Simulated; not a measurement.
# A barrier at the coupled-cluster level

Start structure (CH7GeN, singlet), relaxed at PBE0-D4/def2-TZVP:

```
atom    x (Å)    y (Å)    z (Å)
 Ge1  -0.5850  -0.0590  -0.3914
  C2   1.1760   0.7663  -0.4537
  N3  -0.8067  -0.7508   1.3065
  H4  -0.1742  -1.5097   1.5231
  H5  -0.7025  -1.1224  -1.5147
  H6  -1.7150   0.9709  -0.5763
  H7   1.3486   1.2320  -1.4250
  H8   1.9510   0.0154  -0.2898
  H9   1.2552   1.5258   0.3247
 H10  -1.7475  -1.0684   1.4968
```

The step: CH₇GeN ([CH3][GeH2][NH2]) → GeNH₃ ([NH][GeH2]) + CH₄; bonds formed: C2–H4; bonds broken: Ge1–C2, N3–H4. Computed with an electronic-structure code (basis: def2-TZVPP and def2-QZVPP); correlated methods freeze the cores. Filled d shells of the heavier atoms are correlated. The def2 sets are not built for correlating such inner shells, so the correlated values are less sure here. Extrapolation: Hartree–Fock as exp(−7.88 √X), correlation as X^−2.97. Energies below are by CCSD(T) at an estimated basis limit (MP2 extrapolated from triple and quadruple zeta, plus CCSD(T) − MP2 in triple zeta).

Q: What are the electronic barrier and the energy of the step, from the start structure to the end structure? (To be estimated.)

A: Computed: Barrier 372.4 kJ/mol; step energy 194.5 kJ/mol (uphill); reverse barrier, their difference, 177.9 kJ/mol. Barrier and step energy count from the start structure, the reverse barrier from the end structure.

The saddle point: One imaginary mode of 1626i cm⁻¹.
```csv
pair,start (Å),saddle (Å),end (Å)
C2–H4,3.30,1.32,1.09
Ge1–C2,1.95,2.25,3.56
N3–H4,1.01,1.53,3.52
```

Zero-point energy (harmonic, PBE0-D4): ZPE is 204.8 kJ/mol at the start and 185.3 kJ/mol at the saddle, so the barrier goes from 372.4 to 352.9 kJ/mol.

First-order rate constant out of the start structure at 498 K by transition-state theory, with harmonic vibrational free energies alone and no tunnelling: ΔA‡ = 354.8 kJ/mol, so k = (kB T/h) exp(−ΔA‡/kB T) ≈ 10^-24 s⁻¹ (an order of magnitude at best: rotation, the number of equivalent paths and anharmonicity are left out).

The T1 diagnostic stays at or below 0.017. The restricted Hartree–Fock reference is unstable towards an unrestricted one at one or more of these structures.

Labels in which every atom is bracketed show which atoms are joined, not bond orders.

For scale, one of the runs: CCSD(T)/def2-TZVPP, 208 basis functions, launched by `dft run in.yaml --threads 4 --pin off --events-out ev --progress --plain --max-ram 9574MiB`. Time: 64 s of wall clock on 4 CPU threads of an Arm Neoverse V1; the host was shared. Peak host memory: 2.9 GiB.
